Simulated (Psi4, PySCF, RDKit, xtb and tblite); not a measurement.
Relaxed torsion scan: C₆H₆OS, SMILES C=Cc1ccc(O)s1. Scanned: dihedral S8–C6–O7–H14; all other coordinates were relaxed at GFN2-xTB. Points at φ and −φ are mirror images.

Atom numbering (GFN2-xTB optimised geometry, Å):
```
14

C      2.6271     0.9549     0.0235
C      1.8785    -0.1090     0.3012
C      0.4572    -0.1927     0.1211
C     -0.3613    -1.2547     0.3865
C     -1.7220    -1.0259     0.1015
C     -1.9445     0.2255    -0.3871
O     -3.1366     0.7369    -0.7499
S     -0.4753     1.1480    -0.5054
H      2.1928     1.8590    -0.3712
H      3.6907     0.9557     0.1806
H      2.3304    -1.0099     0.6970
H      0.0074    -2.1853     0.7799
H     -2.5059    -1.7448     0.2471
H     -3.0384     1.6423    -1.0655
```

Levels of theory: PBE0/def2-SVP // GFN2-xTB (Psi4); RHF/6-31G* = restricted Hartree-Fock/6-31G*, spherical d, density fitting // GFN2-xTB in PySCF; MMFF94 // GFN2-xTB (RDKit); GFN2-xTB (xtb and tblite); PBE/def2-SVP // GFN2-xTB (Psi4); PBE-D3(BJ)/def2-SVP // GFN2-xTB (Psi4).

Energies in eV, each method relative to its own lowest point.

| φ / ° | PBE0/def2-SVP | RHF/6-31G* | MMFF94 | GFN2-xTB | PBE/def2-SVP | PBE-D3(BJ)/def2-SVP |
|---|---|---|---|---|---|---|
| -150 | 0.027 | 0.023 | 0.179 | 0.080 | 0.030 | 0.030 |
| -120 | 0.076 | 0.057 | 0.314 | 0.140 | 0.086 | 0.086 |
| -90 | 0.090 | 0.060 | 0.374 | 0.151 | 0.104 | 0.104 |
| -60 | 0.061 | 0.050 | 0.265 | 0.093 | 0.065 | 0.065 |
| -30 | 0.029 | 0.047 | 0.085 | 0.027 | 0.023 | 0.023 |
| 0 | 0.019 | 0.049 | 0.000 | 0.000 | 0.010 | 0.009 |
| 30 | 0.029 | 0.047 | 0.085 | 0.027 | 0.023 | 0.023 |
| 60 | 0.061 | 0.050 | 0.265 | 0.093 | 0.065 | 0.065 |
| 90 | 0.090 | 0.060 | 0.374 | 0.151 | 0.104 | 0.104 |
| 120 | 0.076 | 0.057 | 0.314 | 0.140 | 0.086 | 0.086 |
| 150 | 0.027 | 0.023 | 0.179 | 0.080 | 0.030 | 0.030 |
| 180 | 0.000 | 0.000 | 0.115 | 0.047 | 0.000 | 0.000 |

Root-mean-square difference from the PBE-D3(BJ)/def2-SVP profile, itself a level with limits, after the best constant shift (eV): PBE0/def2-SVP 0.008, RHF/6-31G* 0.026, MMFF94 0.085, GFN2-xTB 0.022, PBE/def2-SVP 0.000.
